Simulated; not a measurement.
Reactions of ClGeH₄In (`[Cl][InH][GeH3]`).

Program: an electronic-structure code. Geometries: PBE0-D4/def2-TZVP. ΔE: electronic, gas phase. CCSD(T)/CBS is the MP2 limit (def2-TZVPP, def2-QZVPP) plus CCSD(T) − MP2 in def2-TZVPP, frozen cores. This one scheme is used for every species. def2 core potentials past Kr. For Ge, I, In outer-core shells are correlated without core-valence functions, which leaves a few kJ/mol of doubt a bond. Scalar relativity is left out up to krypton. Each species was taken in one conformer, which may not be the lowest.

(1) Order these by ΔE at CCSD(T)/CBS, lowest first. (Estimate.)
A. `[Cl][InH][GeH3]` + `N=C(Cl)BN` → `[Cl][In]([Cl])[GeH3]` + `N=CBN`
B. `[Cl][InH][GeH3]` + HI → `[GeH3][I]` + `[Cl][InH2]`
C. `[Cl][InH][GeH3]` + `[AlH3]` → `[AlH2][InH][Cl]` + GeH₄
D. `[Cl][InH][GeH3]` + `CC(C)N` → `CC(C)[NH][InH][Cl]` + GeH₄

Largest T1 diagnostic: 0.014, for `N=C(Cl)BN`.

Answers

(1) A (-136.3 kJ/mol), B (-22.7 kJ/mol), C (+2.1 kJ/mol), D (+32.4 kJ/mol).

Wall-clock times of runs on species here: PBE0-D4/def2-TZVP vibrational analysis (11 runs), 3.6 s to 3.2 min each. They ran on 2 to 4 threads of various AMD EPYC, Arm Neoverse and Intel Xeon processors (where recorded). Some shared hosts; development build.
